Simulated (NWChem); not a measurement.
# AlNH6O3; SMILES of its parts N.[OH][Al]([OH])[OH]

```xyz
11

Al     0.0001     0.0132    -0.1699
O      1.6943     0.3251    -0.4220
H      1.9196     1.0942    -0.9594
O     -1.0955     1.3531    -0.3568
H     -1.8298     1.2323    -0.9710
O     -0.5927    -1.5690    -0.5889
H     -0.0737    -2.0730    -1.2273
N     -0.0113    -0.1497     1.8580
H     -0.3943    -1.0542     2.1327
H     -0.5840     0.5905     2.2632
H      0.9397    -0.0686     2.2175
```
Atoms are numbered in this order, from 1.

Level: B3LYP/6-31G* (spherical d) (NWChem), optimised geometry, unscaled harmonic frequencies. 

Problem. List the harmonic frequencies with IR intensities, and the thermochemistry.

Solution. 
```
frequency (cm⁻¹)  IR intensity (km/mol)
----------------  ---------------------
78                                 28.6
79                                 28.5
122                                 0.3
202                                45.5
203                                45.4
252                               171.3
259                                22.6
259                                22.8
320                                72.3
469                                57.3
642                                 5.2
642                                 5.2
657                                16.5
705                               247.7
706                               247.5
728                                48.4
872                               185.3
872                               185.3
1248                              268.0
1697                               32.1
1697                               32.0
3459                               17.0
3586                               45.5
3586                               45.4
3833                               32.8
3833                               32.9
3834                               28.4
```

- zero-point energy = 49.8 kcal/mol
- thermal correction to the enthalpy at 298.15 K (with zero-point energy) = 56.1 kcal/mol
- heat capacity Cv = 30.2 cal/(mol K)
- entropy at 298.15 K and 1 atm (symmetry number 1) = 90.8 cal/(mol K)
- dipole moment = 3.07 D

Rigid rotor and harmonic oscillator; modes under 100 cm⁻¹ make the entropy uncertain.
